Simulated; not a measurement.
Species: Es3+. Configuration: [Rn] 5f10.

Calculated with a radial shooting solver on a logarithmic mesh with Libxc functionals: scalar-relativistic Kohn-Sham, LDA (Slater exchange, VWN5 correlation), spin-polarised, spherical densities, point nucleus; open shells are filled with parallel spins first (spin-orbit coupling, left out, can overturn this in heavy ions).

Energy parts (hartree):
| part | energy |
|---|---|
| total | -33813.0589 |
| kinetic | 41295.1488 |
| electron-nucleus | -86929.1760 |
| Hartree | 12344.4629 |
| exchange-correlation | -523.4947 |

Orbitals (lengths in bohr, moments of r in powers of bohr):
orbital  occ.  eigenvalue (hartree)   <1/r>
1s down     1             -5119.353   141.8
1s up       1             -5119.353   141.8
2s up       1             -986.0397   33.43
2s down     1             -986.0384   33.43
2p up       3             -794.7733   26.55
2p down     3             -794.7720   26.55
3s up       1             -255.4590   12.20
3s down     1             -255.4388   12.21
3p up       3             -203.3334   10.30
3p down     3             -203.3121   10.31
3d up       5             -163.5068   9.472
3d down     5             -163.4895   9.473
4s up       1             -68.55900   5.347
4s down     1             -68.54403   5.346
4p up       3             -51.60687   4.590
4p down     3             -51.59297   4.590
4d up       5             -36.45242   4.142
4d down     5             -36.43708   4.143
4f up       7             -21.01881   3.805
4f down     7             -20.99755   3.805
5s up       1             -16.58598   2.471
5s down     1             -16.52322   2.475
5p up       3             -11.15792   2.098
5p down     3             -11.08079   2.102
5d up       5              -5.98969   1.761
5d down     5              -5.90259   1.764
6s up       1              -3.25071   1.058
6s down     1              -3.17655   1.051
6p up       3              -1.95645  0.8255
6p down     3              -1.90352  0.8158
5f up       7              -1.29101   1.220
5f down     3              -1.20846   1.209
7s up       0              -0.90146  0.4353
7s down     0              -0.88851  0.4309
6d up       0              -0.88244  0.5487
6d down     0              -0.85861  0.5372

The highest occupied level is 5f down at -32.884 eV. The density falls to 0.001 e/bohr^3 at r = 3.33 bohr.

Run on one thread of a shared host, so times are rough (Arm Neoverse N1): 0.51 s of CPU time, 0.51 s wall, 15 iterations on 2585 mesh points.
